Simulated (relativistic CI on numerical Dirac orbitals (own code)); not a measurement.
## Inner-shell lines of Ru¹⁴⁺

Method of calculation: Dirac-Coulomb-Breit CI, KLI orbitals optimised for each configuration, model QED (radiative potential, 1s self-energy scaled to tabulated hydrogen-like ionisation energies), valence Slater integrals scaled by 0.85 (own radial code, finite nucleus).

Configurations in the expansion (outside the closed core [Ar]): 3d10.4s2, 3d9.4s2.4p, 3d9.4s2.4f, 3d9.4s2.5p, 3d9.4s.4p2, 3d10.4s.4p, 3d9.4s.4p.4f. Levels of other configurations are missing.

The table holds the strongest lines. The upper levels have an inner-shell vacancy. Auger decay, open to those above the ionisation limit, is not computed, and radiative decays to configurations outside the model are missing too. Absolute energies can be off by a few tenths of a per cent, so close lines can change order. LS names give the leading component, which can be well under half, for lower levels too. Brackets number the levels in order of energy.

```csv
E (eV),Upper,Lower,A (s⁻¹),gA (s⁻¹)
399.50,3d9.4s.4p.4f 3F_2 [299],3d10.4s.4p 1P°_1 [5],5.02e+11,2.51e+12
404.60,3d9.4s.4p.4f 3F_3 [264],3d10.4s.4p 3P°_2 [4],3.59e+11,2.51e+12
405.34,3d9.4s.4p.4f 1D_2 [241],3d10.4s.4p 3P°_1 [3],6.54e+11,3.27e+12
405.45,3d9.4s.4p.4f 3D_1 [243],3d10.4s.4p 3P°_1 [3],1.18e+12,3.55e+12
405.95,3d9.4s.4p.4f 3D_1 [249],3d10.4s.4p 3P°_1 [3],3.28e+12,9.83e+12
406.15,3d9.4s.4p.4f 3P_0 [251],3d10.4s.4p 3P°_1 [3],5.05e+12,5.05e+12
406.44,3d9.4s.4p.4f 3P_1 [239],3d10.4s.4p 3P°_0 [2],4.69e+12,1.41e+13
406.46,3d9.4s.4p.4f 3F_2 [287],3d10.4s.4p 3P°_2 [4],1.83e+12,9.17e+12
406.58,3d9.4s.4p.4f 3D_2 [255],3d10.4s.4p 3P°_1 [3],1.97e+12,9.83e+12
406.69,3d9.4s.4p.4f 3D_1 [243],3d10.4s.4p 3P°_0 [2],2.71e+12,8.13e+12
406.93,3d9.4s.4p.4f 3P_2 [291],3d10.4s.4p 3P°_2 [4],6.72e+12,3.36e+13
406.93,3d9.4s.4p.4f 3D_2 [258],3d10.4s.4p 3P°_1 [3],6.01e+12,3.01e+13
406.97,3d9.4s2.4f 1P°_1 [93],3d10.4s2 1S_0 [1],9.82e+12,2.94e+13
407.18,3d9.4s.4p.4f 1P_1 [329],3d10.4s.4p 1P°_1 [5],1.02e+13,3.06e+13
407.31,3d9.4s.4p.4f 1D_2 [330],3d10.4s.4p 1P°_1 [5],8.72e+12,4.36e+13
407.58,3d9.4s.4p.4f 3D_3 [296],3d10.4s.4p 3P°_2 [4],7.26e+12,5.08e+13
407.68,3d9.4s.4p.4f 3S_1 [298],3d10.4s.4p 3P°_2 [4],8.79e+12,2.64e+13
407.96,3d9.4s.4p.4f 3P_1 [262],3d10.4s.4p 3P°_1 [3],4.32e+12,1.30e+13
408.74,3d9.4s.4p.4f 1S_0 [331],3d10.4s.4p 1P°_1 [5],1.12e+13,1.12e+13
409.70,3d9.4s.4p.4f 3D_3 [309],3d10.4s.4p 3P°_2 [4],3.55e+11,2.49e+12
```

Timing: the calculation behind this took 0.97 s of wall time on one thread (processor not recorded).
